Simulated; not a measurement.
System: AlOClH4, charge 0, singlet. AlOClH4 (SMILES O.[Cl][AlH2]).
B3LYP-D3(BJ)/def2-TZVP minimum from the program:
```xyz
7

Al     0.9210    -0.2538     0.0886
H      1.3923    -1.2123     1.2434
H      1.9263     0.4007    -0.9428
Cl    -1.0680    -0.6484    -0.6652
O      0.3446     1.4265     1.0315
H     -0.6202     1.4877     0.9440
H      0.7279     2.2329     0.6604
```

Atomisation energy term by term, kcal/mol (programs: the program). UHF or UKS for unpaired electrons; spin-orbit terms are left out. Correlated methods leave the cores frozen. Rows without X2C or -DK are non-relativistic. CBS(X,Y): correlation extrapolated as X^-3, Hartree-Fock from the larger set. A bracket is a step between two methods taken in the basis named. 'core' is core correlation in cc-pwCVTZ (1s frozen past Ne), 'X2C' scalar relativity in cc-pVTZ-DK, both at CCSD(T). Where a partner has so few electrons that a lower coupled-cluster level is exact, that level stands in.

| term | basis | kcal/mol |
|---|---|---|
| Hartree-Fock | cc-pV(Q+d)Z | 372.30 |
| CCSD correlation | CBS(cc-pV(T+d)Z,cc-pV(Q+d)Z) | 127.15 |
| (T) | CBS(cc-pV(T+d)Z,cc-pV(Q+d)Z) | 6.80 |
| CCSDT(Q) - CCSD(T) | cc-pV(D+d)Z | 0.38 |
| core correlation | cc-pwCVTZ | -0.17 |
| scalar relativity | X2C, cc-pVTZ-DK | -1.07 |
| sum: De |  | 505.4 |
